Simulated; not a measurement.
Reactions of GeH₆SSi, SMILES `[SiH3][GeH2][SH]`.

Gas-phase electronic energies from the program, PBE0-D4/def2-TZVP geometries. CCSD(T)/CBS is the MP2 limit (def2-TZVPP, def2-QZVPP) plus CCSD(T) − MP2 in def2-TZVPP, frozen cores. This one scheme is used for every species. Double bonds are as drawn, so ΔE can hold a change between cis and trans. DFT in def2-TZVPP. B3LYP here is the variant with VWN-RPA as its local correlation; programs differ in this. For Ge outer-core shells are correlated without core-valence functions, which leaves a few kJ/mol of doubt a bond. Scalar relativity is left out up to krypton. Each species was taken in one conformer, which may not be the lowest.

```json
{"reaction": "`[SiH3][GeH2][SH]` + `CBCC` → `C[CH2][GeH2][SiH3]` + `CBS`", "r2SCAN-D4 (kJ/mol)": "-34", "PBE-D4 (kJ/mol)": "-36", "B3LYP-D4 (kJ/mol)": "-31", "CCSD/CBS(def2) (kJ/mol)": "-33"}
{"reaction": "`[SiH3][GeH2][SH]` + `CN[CH2][GeH3]` → `C[NH][GeH2][SiH3]` + `S[CH2][GeH3]`", "r2SCAN-D4 (kJ/mol)": "34", "PBE-D4 (kJ/mol)": "35", "B3LYP-D4 (kJ/mol)": "34", "CCSD/CBS(def2) (kJ/mol)": "31"}
{"reaction": "`[SiH3][GeH2][SH]` + H–F → `[F][GeH2][SiH3]` + H₂S", "r2SCAN-D4 (kJ/mol)": "-9", "PBE-D4 (kJ/mol)": "-2", "B3LYP-D4 (kJ/mol)": "-11", "CCSD/CBS(def2) (kJ/mol)": "-3"}
{"reaction": "`[SiH3][GeH2][SH]` + CH₃NH₂ → `C[NH][GeH2][SiH3]` + H₂S", "r2SCAN-D4 (kJ/mol)": "52", "PBE-D4 (kJ/mol)": "52", "B3LYP-D4 (kJ/mol)": "50", "CCSD/CBS(def2) (kJ/mol)": "49"}
{"reaction": "`[SiH3][GeH2][SH]` + `[GeH3][SiH2][GeH3]` → `[SiH3][GeH2][GeH2][SiH2][GeH3]` + H₂S", "r2SCAN-D4 (kJ/mol)": "0", "PBE-D4 (kJ/mol)": "-5", "B3LYP-D4 (kJ/mol)": "-3", "CCSD/CBS(def2) (kJ/mol)": "-3"}
{"reaction": "`[SiH3][GeH2][SH]` + `N=C([SiH3])[SiH2]N` → `N[SiH2][GeH2][SH]` + `N=C([SiH3])[SiH3]`", "r2SCAN-D4 (kJ/mol)": "13", "PBE-D4 (kJ/mol)": "12", "B3LYP-D4 (kJ/mol)": "11", "CCSD/CBS(def2) (kJ/mol)": "12"}
{"reaction": "`[SiH3][GeH2][SH]` + `N/C(F)=C/[SiH3]` → `N[SiH2][GeH2][SH]` + `F/C=C/[SiH3]`", "r2SCAN-D4 (kJ/mol)": "-51", "PBE-D4 (kJ/mol)": "-49", "B3LYP-D4 (kJ/mol)": "-58", "CCSD/CBS(def2) (kJ/mol)": "-69"}
{"reaction": "`[SiH3][GeH2][SH]` + `OB(O)OC[SiH3]` → `[SiH3][CH2][GeH2][SH]` + `OB(O)O[SiH3]`", "r2SCAN-D4 (kJ/mol)": "-187", "PBE-D4 (kJ/mol)": "-167", "B3LYP-D4 (kJ/mol)": "-186", "CCSD/CBS(def2) (kJ/mol)": "-200"}
{"reaction": "`[SiH3][GeH2][SH]` + CH₃SH → `C[S][GeH2][SiH3]` + H₂S", "r2SCAN-D4 (kJ/mol)": "-2", "PBE-D4 (kJ/mol)": "-3", "B3LYP-D4 (kJ/mol)": "-3", "CCSD/CBS(def2) (kJ/mol)": "-2"}
{"reaction": "`[SiH3][GeH2][SH]` + `FCN[SiH2]Cl` → `F[CH2][GeH2][SH]` + `[SiH3]N[SiH2]Cl`", "r2SCAN-D4 (kJ/mol)": "-41", "PBE-D4 (kJ/mol)": "-30", "B3LYP-D4 (kJ/mol)": "-44", "CCSD/CBS(def2) (kJ/mol)": "-50"}
```

Give the CCSD(T)/CBS values in the same order. (Best estimate.)

Computed: -37, 29, 0, 48, -6, 12, -68, -199, -3, -50 kJ/mol.

Largest T1 diagnostic: 0.013, for `N=C([SiH3])[SiH3]`.

Wall-clock times of runs on species here (2 to 17 atoms): PBE-D4/def2-TZVPP single point (26 runs), 0.2 to 4.2 s each on 2 to 4 threads, plus one NVIDIA H100 GPU for 3 of the runs; B3LYP-D4/def2-TZVPP single point (26 runs), 0.25 to 8 s each on 2 to 4 threads, plus one NVIDIA H100 GPU for 3 of the runs; r2SCAN-D4/def2-TZVPP single point (26 runs), 0.45 to 7.5 s each on 2 to 4 threads, plus one NVIDIA H100 GPU for 3 of the runs; MP2/def2-QZVPP single point (23 runs), 3 to 38 s each on 2 to 4 threads, plus one NVIDIA H100 GPU for 3 of the runs; PBE0-D4/def2-TZVP relaxation (26 runs), 0.6 to 51 s each on 2 to 4 threads, plus one NVIDIA H100 GPU for 3 of the runs; PBE0-D4/def2-TZVP vibrational analysis (16 runs), 1.2 s to 3.5 min each on 2 to 4 threads. They ran on various AMD EPYC, Arm Neoverse and Intel Xeon processors (where recorded). Some hosts and some GPUs were shared, so the times are rough. The program was a development build.
